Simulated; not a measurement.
Series SiX4: binding per atom (eV) at several levels, gas phase, relaxed structures. Binding counts from free atoms in the multiplicity of their measured ground term, without zero-point energy. A dash marks a value that wasn't run or was left out as unsound. The structures are stationary points that may keep the symmetry of their start. Correlated methods freeze inner cores and use unrestricted references for open shells.

```tsv
species	state	geometry	LDA (SPW92)/def2-TZVP	PBE-D4/def2-SVP	PBE-D4/def2-TZVP	PBE0-D4/def2-SVP	MP2/def2-TZVP
SiCl4	singlet	PBE-D4/def2-SVP	3.85	3.38	3.41	3.30	3.39
SiF4	singlet	PBE-D4/def2-SVP	5.64	4.88	4.96	4.66	5.07
SiH4	singlet	PBE0-D4/def2-TZVP	3.01	2.72	2.73	2.73	2.63
Si(OH)4 (SiO4H4)	singlet	PBE-D4/def2-SVP	4.98	4.29	4.36	4.15	4.30
Si(NH2)4 (SiN4H8)	singlet	r2SCAN-D4/def2-SVP	4.26	3.73	3.78	3.65	–
Si(NCO)4 (SiC4N4O4)	singlet	r2SCAN-D4/def2-SVP	–	6.17	6.08	5.82	5.78
Si(SiH3)4 (Si5H12)	singlet	PBE-D4/def2-SVP	–	2.95	2.96	2.95	–
Si(vinyl)4 (C8H12Si)	singlet	r2SCAN-D4/def2-SVP	4.97	4.51	4.48	4.45	4.29
```

Question: Estimate the column for r2SCAN-D4/def2-TZVP.

Answer: SiCl4 3.39; SiF4 4.91; SiH4 2.79; Si(OH)4 (SiO4H4) 4.30; Si(NH2)4 (SiN4H8) 3.68; Si(NCO)4 (SiC4N4O4) 5.75; Si(SiH3)4 (Si5H12) 3.00; Si(vinyl)4 (C8H12Si) 4.39.

Time and hardware: 90 timed runs behind this (inputs of 5 to 21 atoms) needed 0.15 to 97 s of wall time each (median 3.8 s), on 2 to 4 threads of various AMD EPYC, Arm Neoverse and Intel Xeon processors, plus one NVIDIA H100 GPU for 20 of the runs. The hosts and some GPUs were shared with other jobs. The program was a development build.
